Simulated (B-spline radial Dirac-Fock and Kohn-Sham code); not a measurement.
## Magnetic form factor of the 6d shell of Ra

System: the free radium atom, configuration [Rn] 6d2 (not the ground configuration).

Method: Dirac-Fock orbitals of the configuration average with a finite nucleus. Computed with a radial B-spline solver. ⟨j_K⟩ is the integral of the 6d radial density with the spherical Bessel function j_K(4πsr), s = sin θ/λ.

```
s (Å⁻¹)     ⟨j0⟩     ⟨j2⟩     ⟨j4⟩
      0   1.0000   0.0000   0.0000
   0.09   0.2128   0.2036   0.0616
    0.1   0.1525   0.1999   0.0726
   0.12   0.0681   0.1798   0.0886
   0.14   0.0193   0.1516   0.0963
   0.17  -0.0139   0.1088   0.0957
    0.2  -0.0221   0.0728   0.0866
   0.23  -0.0195   0.0456   0.0739
   0.27  -0.0109   0.0213   0.0564
   0.32  -0.0008   0.0048   0.0373
   0.38   0.0062  -0.0024   0.0202
   0.45   0.0080  -0.0026   0.0080
   0.53   0.0058   0.0002   0.0013
   0.62   0.0023   0.0029  -0.0008
   0.73  -0.0003   0.0038  -0.0001
   0.86  -0.0010   0.0028   0.0015
   1.01  -0.0002   0.0011   0.0022
   1.19   0.0007  -0.0001   0.0018
    1.4   0.0010  -0.0002   0.0008
```

Radial moments of the shell: ⟨r²⟩ = 29.96, ⟨r⁴⟩ = 1853, ⟨r⁶⟩ = 199100 in powers of bohr.
